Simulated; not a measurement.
Basis sets compared for SnEt(SiH3)3 (C₂H₁₄Si₃Sn). The state is a singlet with charge 0. Geometry PBE-D4/def2-SVP. The program on 4 threads of Intel Xeon on a shared host; times are rough, and most runs start from earlier orbitals.

```xyz
20

Sn   -0.4363   -0.1515    0.0499
C     0.9485    1.2538    1.0265
C     2.3161    1.3066    0.3475
H     1.0264    0.9335    2.0859
H     0.4475    2.2437    1.0224
H     2.9970    2.0224    0.8571
H     2.8212    0.3181    0.3528
H     2.2422    1.6272   -0.7126
Si   -2.7138   -0.2177    1.2772
H    -3.3583    1.1446    1.2797
H    -2.5361   -0.6555    2.7083
H    -3.6510   -1.1829    0.6003
Si    0.6382   -2.5080    0.0603
H     0.9008   -2.9680    1.4715
H     1.9521   -2.4992   -0.6787
H    -0.2665   -3.5126   -0.6037
Si   -0.7804    0.5947   -2.4061
H    -1.3979    1.9686   -2.4650
H    -1.6863   -0.3622   -3.1355
H     0.5366    0.6444   -3.1378
```

In the def2 sets Sn takes a core potential, while STO-3G treats all electrons; there is no spin–orbit coupling.

STO-3G and 6-31G are all-electron sets without relativity, so their totals don't compare with the def2 sets.

Binding counts from free atoms (Sn triplet, C triplet, H doublet, Si triplet) in the same basis, without a counterpoise term.

```json
{"level": "HF/STO-3G", "functions": "78", "energy (Eh)": "-6903.1477", "HOMO (eV)": "-7.47", "LUMO (eV)": "9.28", "binding per atom (eV)": "3.56", "wall time": "1.6 s"}
{"level": "HF/def2-TZVP (with forces)", "functions": "307", "energy (Eh)": "-1164.0884", "HOMO (eV)": "-9.63", "LUMO (eV)": "2.35", "binding per atom (eV)": "2.47", "wall time": "19 s"}
{"level": "PBE-D4/def2-SVP", "functions": "178", "energy (Eh)": "-1166.4934", "HOMO (eV)": "-6.42", "LUMO (eV)": "-1.07", "binding per atom (eV)": "3.26", "wall time": "4 s"}
{"level": "PBE-D4/def2-TZVP", "functions": "307", "energy (Eh)": "-1166.8948", "HOMO (eV)": "-6.44", "LUMO (eV)": "-1.27", "binding per atom (eV)": "3.25", "wall time": "7 s"}
{"level": "PBE0-D4/def2-SVP", "functions": "178", "energy (Eh)": "-1166.6210", "HOMO (eV)": "-7.44", "LUMO (eV)": "-0.35", "binding per atom (eV)": "3.25", "wall time": "7 s"}
{"level": "PBE0-D4/def2-TZVP", "functions": "307", "energy (Eh)": "-1167.0150", "HOMO (eV)": "-7.42", "LUMO (eV)": "-0.52", "binding per atom (eV)": "3.24", "wall time": "14 s"}
```

(1) Estimate the rows for HF/def2-TZVPD, PBE-D4/def2-TZVPD, PBE0-D4/def2-TZVPD.

Results:

(1) 
```csv
level,functions,energy (Eh),HOMO (eV),LUMO (eV),binding per atom (eV),wall time
HF/def2-TZVPD,385,-1164.0891,-9.62,1.69,2.47,23 s
PBE-D4/def2-TZVPD,385,-1166.8959,-6.44,-1.33,3.25,14 s
PBE0-D4/def2-TZVPD,385,-1167.0159,-7.42,-0.59,3.24,26 s
```
